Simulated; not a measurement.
`FC1(F)O[SiH2][SiH2]1` → `O[SiH]1[SiH2]C1(F)F`  (isomerisation)

Calculated with an electronic-structure code (gas phase, PBE0-D4/def2-TZVP geometries, no zero-point term in ΔE). CCSD(T)/CBS is the MP2 limit (def2-TZVPP, def2-QZVPP) plus CCSD(T) − MP2 in def2-TZVPP, frozen cores. DFT in def2-TZVPP. B3LYP here is the variant with VWN-RPA as its local correlation; programs differ in this. Each species was taken in one conformer, which may not be the lowest. Close contacts that the SMILES don't draw, and that count in the energies: H···Si 1.63 Å in `O[SiH]1[SiH2]C1(F)F`.

(1) Is it downhill or uphill in electronic energy at CCSD(T)/CBS, and by how much? (Best estimate.)

(2) What do these levels give: B3LYP-D4, B2PLYP, r2SCAN, B3LYP, HF/def2-TZVPP, SCS-MP2/def2-TZVPP, CCSD/def2-TZVPP, CCSD(T)/def2-TZVPP, HF/def2-QZVPP, MP2/def2-QZVPP, HF/CBS(def2), CCSD/CBS(def2)? (Estimate.)

Largest T1 diagnostic among the species: 0.015.

Results:

(1) The program gave: Uphill: ΔE = +113.6 kJ/mol.

(2) The program gave: B3LYP-D4 108.7, B2PLYP 116.5, r2SCAN 115.8, B3LYP 111.4, HF/def2-TZVPP 154.6, SCS-MP2/def2-TZVPP 126.0, CCSD/def2-TZVPP 122.3, CCSD(T)/def2-TZVPP 118.7, HF/def2-QZVPP 154.1, MP2/def2-QZVPP 118.5, HF/CBS(def2) 154.0, CCSD/CBS(def2) 117.2 kJ/mol.

From PBE to PBE0 (25 % exact exchange), in def2-TZVPP and without D4, ΔE moves by +13.7 kJ/mol. In def2-TZVPP, CCSD(T) changes the Hartree–Fock value by −36.0 kJ/mol (the triples alone add −3.6 kJ/mol) and MP2 changes it by −33.1 kJ/mol.

Wall times of runs on species here (10 atoms): PBE0-D4/def2-TZVPP single point (2 runs), 2 to 3.8 s each; B3LYP-D4/def2-TZVPP single point (2 runs), 3.1 to 6 s each; MP2/def2-QZVPP single point (2 runs), 14 to 30 s each; PBE0-D4/def2-TZVP relaxation (2 runs), 28 to 40 s each; CCSD(T)/def2-TZVPP single point (2 runs), 1.7 to 5 min each. They ran on 4 threads of AMD EPYC 9R45 or Arm Neoverse V1. The hosts were shared with other jobs. The program was a development build.
